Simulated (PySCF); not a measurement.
Species: C6H11NO2.
Numbering: `[CH3:1][O:2][C@@H:3]1[CH:4]=[N:5][C@@H:6]([O:7][CH3:8])[CH2:9]1` (hydrogens: H10, H11, H12 on C1; H13 on C3; H14 on C4; H15 on C6; H16, H17, H18 on C8; H19, H20 on C9)

The same species was optimised twice, with GFN2-xTB and with PBE0-D3(BJ)/def2-SVP (PySCF), and the same property calculations (PySCF, gas phase) were run on both structures.

| coordinate | GFN2-xTB | PBE0-D3(BJ)/def2-SVP | change |
| --- | --- | --- | --- |
| C6–C9 (Å) | 1.545 | 1.529 | -0.016 |
| N5–C6 (Å) | 1.456 | 1.471 | +0.015 |
| C4=N5 (Å) | 1.255 | 1.267 | +0.012 |
| C1–O2 (Å) | 1.406 | 1.395 | -0.011 |
| O2–C3 (Å) | 1.406 | 1.395 | -0.011 |
| O7–C8 (Å) | 1.411 | 1.401 | -0.010 |
| C3–C9 (Å) | 1.540 | 1.530 | -0.010 |
| C6–O7 (Å) | 1.400 | 1.395 | -0.005 |
| C3–C4 (Å) | 1.512 | 1.510 | -0.002 |
| C4–N5–C6 (°) | 110.1 | 107.8 | -2.3 |
| N5–C6–O7 (°) | 111.3 | 110.3 | -1.0 |
| O2–C3–C9 (°) | 115.4 | 116.4 | +1.0 |
| C4–C3–C9 (°) | 101.2 | 100.3 | -0.9 |
| C3–C9–C6 (°) | 103.7 | 102.8 | -0.9 |
| C6–O7–C8 (°) | 113.7 | 114.1 | +0.4 |
| N5–C6–C9 (°) | 106.6 | 106.2 | -0.4 |
| C1–O2–C3 (°) | 113.6 | 113.8 | +0.2 |
| C1–O2–C3–C4 (°) | -171 | -173 | -2 |
| N5–C6–O7–C8 (°) | -64 | -66 | -2 |

Rotational constants: A = 4667, B = 888.0, C = 797.5 MHz (GFN2-xTB) against A = 4381, B = 918.0, C = 829.1 MHz (PBE0-D3(BJ)/def2-SVP). Point groups within 0.08 Å: C1 and C1. Atoms that the bonding makes alike are paired by their places after alignment.

On the GFN2-xTB structure: HOMO (eV) -7.22 [PBE0/pcSseg-1]; LUMO (eV) -0.36 [PBE0/pcSseg-1]; dipole (D) 1.69 [PBE0/pcSseg-1]; GIAO shielding of C1 (ppm) 126.3 [PBE0/pcSseg-1]; GIAO shielding of O2 (ppm) 295.3 [PBE0/pcSseg-1]; GIAO shielding of C3 (ppm) 95.0 [PBE0/pcSseg-1]; GIAO shielding of C4 (ppm) 9.5 [PBE0/pcSseg-1]; GIAO shielding of N5 (ppm) -121.9 [PBE0/pcSseg-1]; GIAO shielding of C6 (ppm) 79.2 [PBE0/pcSseg-1]; GIAO shielding of O7 (ppm) 264.5 [PBE0/pcSseg-1]; GIAO shielding of C8 (ppm) 128.3 [PBE0/pcSseg-1].

Question: What do these properties become on the PBE0-D3(BJ)/def2-SVP structure?

Answer: 
```tsv
property	level	on GFN2-xTB	on PBE0-D3(BJ)/def2-SVP	change
HOMO (eV)	PBE0/pcSseg-1	-7.22	-7.23	-0.01
LUMO (eV)	PBE0/pcSseg-1	-0.36	-0.42	-0.06
dipole (D)	PBE0/pcSseg-1	1.69	1.77	+0.08
energy, GFN2-xTB geometry as zero (kcal/mol)	PBE0/pcSseg-1	0.0	-0.4	-0.4
GIAO shielding of C1 (ppm)	PBE0/pcSseg-1	126.3	126.4	+0.1
GIAO shielding of O2 (ppm)	PBE0/pcSseg-1	295.3	300.7	+5.4
GIAO shielding of C3 (ppm)	PBE0/pcSseg-1	95.0	96.3	+1.3
GIAO shielding of C4 (ppm)	PBE0/pcSseg-1	9.5	2.8	-6.7
GIAO shielding of N5 (ppm)	PBE0/pcSseg-1	-121.9	-125.3	-3.4
GIAO shielding of C6 (ppm)	PBE0/pcSseg-1	79.2	81.1	+1.9
GIAO shielding of O7 (ppm)	PBE0/pcSseg-1	264.5	264.8	+0.3
GIAO shielding of C8 (ppm)	PBE0/pcSseg-1	128.3	127.6	-0.7
```

The heavy atoms differ by 0.132 Å rms after alignment. Among bonds between heavy atoms N5–C6 and C6–C9 change most and about equally (-0.016 to +0.015 Å). Changes are differences of the printed values. Neither structure is proved a minimum here.

Wall times with 20 atoms in the input: PBE0/pcSseg-1 NMR shielding (2 runs), 32 to 73 s each; PBE0-D3(BJ)/def2-SVP geometry optimisation, 5.2 min. They ran on one thread of AMD EPYC 7R43 (where recorded). Each time covers all that its run computed. Some hosts were shared, so the times are rough.
